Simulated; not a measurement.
Cost and result up the ladder for HAT-CN, `N#Cc1nc2c3nc(C#N)c(C#N)nc3c3nc(C#N)c(C#N)nc3c2nc1C#N` (30 atoms). Charge 0, multiplicity 1. Geometry: r2SCAN-D4/def2-SVP.

The program on 4 threads of AMD EPYC 7R13 on a shared host and a share (37 GiB) of an NVIDIA H100 80GB HBM3. Times are rough, and most runs start from the orbitals of an earlier one. PBE0-D4/def2-TZVP serves as the yardstick here, not as an exact answer. Differences are given only for rows in sets of like size (and for xTB, whose basis is part of the method), since another set adds its own error. Binding counts from free atoms at the same level (N quartet, C triplet; other spins of the atoms weren't run), without zero-point energy or a counterpoise term.

LC-ωPBE has ω = 0.4 bohr⁻¹. B3LYP takes the VWN-RPA correlation. Correlated methods freeze 30 core orbitals. Single mean-field runs in def2-SVP, def2-TZVP are fitted with def2-universal-jkfit.

Run but left out: HF/STO-3G, HF/6-31G (restricted singlet, unstable in another Hartree–Fock run and untested here).

Correlated methods converge slowly with the basis.

| level | functions | wall time | binding energy per atom (eV) | difference from PBE0-D4/def2-TZVP (eV) | remarks |
| --- | --- | --- | --- | --- | --- |
| PBE-D4/def2-SVP | 420 | 2.4 s | 6.55 | – | – |
| PBE0-D4/def2-SVP | 420 | 2.5 s | 6.23 | – | – |
| B3LYP-D4/6-31G | 270 | 2.5 s | 5.64 | – | – |
| PBE-D4/def2-TZVP | 930 | 3.7 s | 6.43 | 0.32 | – |
| BLYP-D4/def2-TZVP | 930 | 3.8 s | 6.15 | 0.04 | – |
| PBE0-D4/def2-TZVP (with forces) | 930 | 4.9 s | 6.11 | 0.00 | – |
| LC-ωPBE/def2-TZVP | 930 | 5 s | 5.99 | -0.13 | – |
| r2SCAN-D4/def2-TZVP (with forces) | 930 | 5.5 s | 6.00 | -0.12 | – |
| RPA@PBE/def2-TZVP | 930 | 13 s | 5.43 | -0.69 | – |
| MP2/def2-TZVP | 930 | 19 s | 6.08 | -0.04 | restricted SCF unstable |
